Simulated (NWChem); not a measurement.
```csv
,SMILES,formula,geometry optimised at
A,C(=C/F)(/F)C=C,C4H4F2,PBE-D3(BJ)/def2-SVP
B,C#CC1=NCS1,C4H3NS,PBE-D3(BJ)/def2-SVP
C,O[Si](Cl)(Cl)Cl,SiHOCl3,PBE0/def2-SVP
D,[CH3][Ge]([F])([F])[F],CH3F3Ge,PBE-D3(BJ)/def2-SVP
```

Task: Rank by dipole moment, lowest first, as NWChem gives it at PBE0/aug-cc-pVDZ. Flexible species stand in one conformer each, which need not be the lowest.

Result: B (0.83 D), C (1.60 D), A (2.38 D), D (3.87 D)
